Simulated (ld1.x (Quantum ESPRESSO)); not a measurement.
PBE TM semilocal dataset for Bk, scalar-relativistic all-electron reference.

ld1.x (Quantum ESPRESSO) 7.5 was run on this input:

```
&input
   title='Bk', zed=97., rel=1, dft='PBE', iswitch=3,
   config='[Rn] 5f9 6d0 7s1 7p1',
   nld=4, rlderiv=4.55, eminld=-4.0, emaxld=5.0, deld=0.02
 /
 &inputp
   pseudotype=1, tm=.true., lloc=3,
   nlcc=.false.,
   file_pseudopw='Bk.pp', file_wfcaegen='ae.wfc', file_wfcncgen='nc.wfc'
 /
4
7S  1  0   1.00   0.00  3.35  3.35  0.0
6P  2  1   6.00   0.00  1.50  1.50  0.0
6D  3  2   0.00   0.00  4.20  4.20  0.0
5F  4  3   9.00   0.00  1.60  1.60  0.0
 &test
   configts(1)='5f9 6p6 6d0 7s1 7p1'
 /
```

Command:

```bash
ld1.x < Bk.in > Bk.out
```

Output (shortened: banner, matrices, multipoles, cross overlaps and the repeated all-electron block are left out):

```
[... start of the log left out ...]
       (This warning will only be printed once per wavefunction)

     Computing logarithmic derivative in   4.56792
     Computing the partial wave expansion
     R is outside the sphere for l=    0 j= 0.00
     R is outside the sphere for l=    1 j= 0.00
     R is outside the sphere for l=    2 j= 0.00
       no projector for channel:   3

     ---------------------- Testing the pseudopotential ----------------------

     Bk
     scalar relativistic calculation

     atomic number is 97.00   valence charge is 17.00
     dft =PBE   lsd =0 sic =0 latt =0  beta=0.20 tr2=1.0E-14
     mesh =1295 r(mesh) =  99.51307 xmin = -7.00 dx = 0.01250

     n l     nl             e AE (Ry)        e PS (Ry)    De AE-PS (Ry)
     4 3     5F   1( 9.00)       -0.39059       -0.00687       -0.38372  !
     2 1     6P   1( 6.00)       -1.87457       -0.77313       -1.10144  !
     3 2     6D   1( 0.00)       -0.15582       -0.15582        0.00000
     1 0     7S   1( 1.00)       -0.36725       -0.00000       -0.36725  !
     3 1     7P   1( 1.00)       -0.12190       -0.12190        0.00000

     eps = 6.8E-01  iter =201

     Etot =  -64154.662884 Ry,  -32077.331442 Ha, -872868.655613 eV
     Etotps =   -33.743515 Ry,     -16.871758 Ha,    -459.103916 eV

     Ekin =     116.695979 Ry,      58.347990 Ha,    1587.729684 eV
     Encl =    -174.570809 Ry,     -87.285404 Ha,   -2375.156851 eV
     Ehrt =      30.792739 Ry,      15.396369 Ha,     418.956557 eV
     Ecxc =      -6.661425 Ry,      -3.330713 Ha,     -90.633306 eV

     ---------------------- End of pseudopotential test ----------------------
```

The run took about 2.2 s on one core of a shared server CPU.
